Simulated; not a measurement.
Geometry (Å), basis 6-31G*:
```xyz
3

Si    -0.08498    -0.52288     0.02360
O     -0.03550     1.04350    -0.04212
H      1.47369    -1.02762     0.00653
```

Output of a run of the program:

```
WARN dft: RAYON_NUM_THREADS=1 ignored (pool sized by the plan → 1); use --threads N
Functional definition: HF
integrals: 0.01 GiB planned
324 factors; integrals over basis functions are off by at most 1.0e-3 eV
mean field: 0.06 GiB planned
mean field evaluation 1: about -9913.3229 eV, gradient 1.2e1 eV
mean field evaluation 2: about -9913.3310 eV, gradient 1.2e1 eV
mean field evaluation 4: about -9913.8589 eV, gradient 2.4e0 eV
mean field evaluation 8: about -9913.8771 eV, gradient 1.4e-3 eV
mean field evaluation 16: about -9913.8647 eV, gradient 2.1e-1 eV
mean field -9913.87713552 eV, -364.3282648630 hartree, gradient 2.3e-6 eV, S^2 0.000000; 0 other end points of the search recorded, 0 dependent functions left out
6 core orbitals not correlated
reference -9913.87713552 eV, -364.3282648630 hartree; 6, 6 occupied and 24, 24 virtual orbitals, 324 factors
second order -7.36863139 eV of doubles, -0.00000000 eV of singles
coupled cluster: 0.05 GiB planned
cycle   1  -7.28812608 eV  change    8.1e-2 eV  update   1.1e-1
cycle   2  -7.58109603 eV  change   -2.9e-1 eV  update   4.4e-2
cycle   3  -7.69902557 eV  change   -1.2e-1 eV  update   2.4e-2
cycle   4  -7.68797014 eV  change    1.1e-2 eV  update   6.0e-3
cycle   5  -7.68841435 eV  change   -4.4e-4 eV  update   2.5e-3
cycle   6  -7.68909373 eV  change   -6.8e-4 eV  update   9.3e-4
cycle   7  -7.68855425 eV  change    5.4e-4 eV  update   3.4e-4
cycle   8  -7.68851172 eV  change    4.3e-5 eV  update   1.5e-4
cycle   9  -7.68856136 eV  change   -5.0e-5 eV  update   4.8e-5
cycle  10  -7.68855343 eV  change    7.9e-6 eV  update   2.0e-5
cycle  11  -7.68856376 eV  change   -1.0e-5 eV  update   7.7e-6
perturbative correction -0.25067427 eV, -0.0092121095 hartree
Total energy: -9921.81637355 eV, -364.6200264793 hartree
```

**Question.** Write an input that produces this run.

**Answer.** One answer among several that fit: 
Input:
```yaml
crystal:
  periodic: [false, false, false]
  atoms:
    - {symbol: Si, position_ang: [-0.08497619, -0.52288476, 0.02360404]}
    - {symbol: O, position_ang: [-0.03550231, 1.04350028, -0.04212334]}
    - {symbol: H, position_ang: [1.47368503, -1.02761551, 0.00653007]}
basis:
  gaussian:
    orbitals: 6-31G*
total_charge: -1
magnetization: {spin_polarized: false}
correlation: {method: ccsd_t, electrons: outside_noble_gas}
```
